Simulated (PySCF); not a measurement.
# FrH: frontier orbitals

r²SCANh at R = 2.528 Å; basis Fr cc-pVTZ-X2C, H cc-pVTZ-DK; spin-free X2C with a Gaussian nucleus; PySCF 2.14. State: singlet, closed shell. Only the outer orbitals are listed, counted within each symmetry.

```json
{"orbital": "14σ", "occ.": "2", "ε (eV)": "-29.54", "on Fr (%)": "100", "main shells (%)": "100 Fr s"}
{"orbital": "9π", "occ.": "2", "ε (eV)": "-12.98", "on Fr (%)": "100", "main shells (%)": "100 Fr p"}
{"orbital": "9π", "occ.": "2", "ε (eV)": "-12.98", "on Fr (%)": "100", "main shells (%)": "100 Fr p"}
{"orbital": "15σ", "occ.": "2", "ε (eV)": "-12.73", "on Fr (%)": "98", "main shells (%)": "98 Fr p"}
{"orbital": "16σ", "occ.": "2", "ε (eV)": "-3.56", "on Fr (%)": "34", "main shells (%)": "66 H s, 18 Fr s, 11 Fr d"}
{"orbital": "17σ", "occ.": "0", "ε (eV)": "-0.81", "on Fr (%)": "95", "main shells (%)": "70 Fr s, 22 Fr p"}
{"orbital": "10π", "occ.": "0", "ε (eV)": "0.11", "on Fr (%)": "100", "main shells (%)": "86 Fr p, 14 Fr d"}
{"orbital": "10π", "occ.": "0", "ε (eV)": "0.11", "on Fr (%)": "100", "main shells (%)": "86 Fr p, 14 Fr d"}
```

Task: Which are the highest filled and the lowest empty level, where do they sit, and how wide is the gap?

Result: Highest filled 16σ at -3.56 eV (in %: 66 H s, 18 Fr s, 11 Fr d); lowest empty 17σ at -0.81 eV (in %: 70 Fr s, 22 Fr p); the gap at r²SCANh is 2.75 eV.

| Quantity | Value |
| --- | --- |
| bond order (Mayer) | 0.86 |
| ⟨S²⟩ | 0.000 |
| charge on Fr (Mulliken, basis-dependent) | 0.37 |
| charge on Fr (Löwdin, basis-dependent) | 0.36 |
| dipole moment (positive dipole means Fr(−)H(+)) | -7.54 D |

Spin–orbit coupling is left out.
